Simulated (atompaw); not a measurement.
Scattering properties, PAW (atompaw) potential for Os

atompaw 4.2.0.5 input, output lines left out:

```
Os 76
LDA-PW loggrid 2001 logderivrange -8 5 326
6 6 5 4 0 0
6 1 0
5 2 7
4 3 13
0 0 0
c
c
c
c
v
v
c
c
c
v
v
c
c
v
v
3
1.95 1.45 1.30 1.60
n
n
y
0.1
n
y
-3.15
n
bloechl besselshape
4 0 ultrasoft
```

The phase is arctan(r·u′/u) with u = r·R(r), unwrapped; energies in Ry, scanned from -8 to 5 Ry. A pole is an energy at which the radial function vanishes at the test radius. The pseudo phase is shifted by a multiple of π to meet the all-electron one at the reference energy, and phase errors are pseudo minus all-electron; the curves can meet again beyond the range given. Levels narrower than the energy grid can be missing from the lists of poles.

For each channel, where are the poles, and over which energies does the pseudopotential scatter like the atom?

| channel | radius (bohr) | reference energy (Ry) | poles, all-electron | poles, pseudo | unbroken range about the reference energy with phases within 0.05 rad | phase error 1 Ry above the reference energy (rad) |
| --- | --- | --- | --- | --- | --- | --- |
| s | 1.96 | -0.39 | -5.35 | -5.35, 0.46 | below 0.3 | -3.020 |
| p | 1.96 | -0.11 | -3.09 | -3.10 | below 2.8 | -0.001 |
| d | 1.96 | -0.68 | 0.91 | 0.89, 1.39 | below 1.2 | -0.000 |
| f | 1.96 | -5.43 | -5.41 | -5.41 | below 1.4 | +0.000 |

Phases in the p channel:

```json
{"E (Ry)": "-8.00", "all-electron": "1.351", "pseudo": "1.351"}
{"E (Ry)": "-7.76", "all-electron": "1.345", "pseudo": "1.345"}
{"E (Ry)": "-7.52", "all-electron": "1.339", "pseudo": "1.338"}
{"E (Ry)": "-7.28", "all-electron": "1.331", "pseudo": "1.331"}
{"E (Ry)": "-7.04", "all-electron": "1.323", "pseudo": "1.322"}
{"E (Ry)": "-6.80", "all-electron": "1.313", "pseudo": "1.313"}
{"E (Ry)": "-6.56", "all-electron": "1.302", "pseudo": "1.302"}
{"E (Ry)": "-6.32", "all-electron": "1.289", "pseudo": "1.289"}
{"E (Ry)": "-6.08", "all-electron": "1.274", "pseudo": "1.273"}
{"E (Ry)": "-5.84", "all-electron": "1.254", "pseudo": "1.254"}
{"E (Ry)": "-5.60", "all-electron": "1.230", "pseudo": "1.229"}
{"E (Ry)": "-5.36", "all-electron": "1.197", "pseudo": "1.196"}
{"E (Ry)": "-5.12", "all-electron": "1.150", "pseudo": "1.149"}
{"E (Ry)": "-4.88", "all-electron": "1.078", "pseudo": "1.077"}
{"E (Ry)": "-4.64", "all-electron": "0.951", "pseudo": "0.950"}
{"E (Ry)": "-4.40", "all-electron": "0.677", "pseudo": "0.675"}
{"E (Ry)": "-4.16", "all-electron": "-0.021", "pseudo": "-0.022"}
{"E (Ry)": "-3.92", "all-electron": "-0.903", "pseudo": "-0.903"}
{"E (Ry)": "-3.68", "all-electron": "-1.289", "pseudo": "-1.289"}
{"E (Ry)": "-3.44", "all-electron": "-1.454", "pseudo": "-1.454"}
{"E (Ry)": "-3.20", "all-electron": "-1.543", "pseudo": "-1.543"}
{"E (Ry)": "-2.96", "all-electron": "-1.600", "pseudo": "-1.600"}
{"E (Ry)": "-2.72", "all-electron": "-1.640", "pseudo": "-1.640"}
{"E (Ry)": "-2.48", "all-electron": "-1.671", "pseudo": "-1.671"}
{"E (Ry)": "-2.24", "all-electron": "-1.696", "pseudo": "-1.696"}
{"E (Ry)": "-2.00", "all-electron": "-1.717", "pseudo": "-1.718"}
{"E (Ry)": "-1.76", "all-electron": "-1.737", "pseudo": "-1.737"}
{"E (Ry)": "-1.52", "all-electron": "-1.755", "pseudo": "-1.755"}
{"E (Ry)": "-1.28", "all-electron": "-1.773", "pseudo": "-1.773"}
{"E (Ry)": "-1.04", "all-electron": "-1.790", "pseudo": "-1.790"}
{"E (Ry)": "-0.80", "all-electron": "-1.808", "pseudo": "-1.808"}
{"E (Ry)": "-0.56", "all-electron": "-1.827", "pseudo": "-1.827"}
{"E (Ry)": "-0.32", "all-electron": "-1.846", "pseudo": "-1.846"}
{"E (Ry)": "-0.08", "all-electron": "-1.867", "pseudo": "-1.867"}
{"E (Ry)": "0.16", "all-electron": "-1.890", "pseudo": "-1.890"}
{"E (Ry)": "0.40", "all-electron": "-1.916", "pseudo": "-1.916"}
{"E (Ry)": "0.64", "all-electron": "-1.944", "pseudo": "-1.945"}
{"E (Ry)": "0.88", "all-electron": "-1.978", "pseudo": "-1.978"}
{"E (Ry)": "1.12", "all-electron": "-2.017", "pseudo": "-2.018"}
{"E (Ry)": "1.36", "all-electron": "-2.063", "pseudo": "-2.065"}
{"E (Ry)": "1.60", "all-electron": "-2.119", "pseudo": "-2.122"}
{"E (Ry)": "1.84", "all-electron": "-2.189", "pseudo": "-2.194"}
{"E (Ry)": "2.08", "all-electron": "-2.276", "pseudo": "-2.286"}
{"E (Ry)": "2.32", "all-electron": "-2.389", "pseudo": "-2.406"}
{"E (Ry)": "2.56", "all-electron": "-2.536", "pseudo": "-2.564"}
{"E (Ry)": "2.80", "all-electron": "-2.725", "pseudo": "-2.770"}
{"E (Ry)": "3.04", "all-electron": "-2.959", "pseudo": "-3.027"}
{"E (Ry)": "3.28", "all-electron": "-3.224", "pseudo": "-3.312"}
{"E (Ry)": "3.52", "all-electron": "-3.487", "pseudo": "-3.586"}
{"E (Ry)": "3.76", "all-electron": "-3.718", "pseudo": "-3.816"}
{"E (Ry)": "4.00", "all-electron": "-3.903", "pseudo": "-3.994"}
{"E (Ry)": "4.24", "all-electron": "-4.046", "pseudo": "-4.130"}
{"E (Ry)": "4.48", "all-electron": "-4.157", "pseudo": "-4.233"}
{"E (Ry)": "4.72", "all-electron": "-4.242", "pseudo": "-4.313"}
{"E (Ry)": "4.96", "all-electron": "-4.310", "pseudo": "-4.377"}
```

Run time: the atompaw run behind this took 1 s on one thread (processor not recorded).
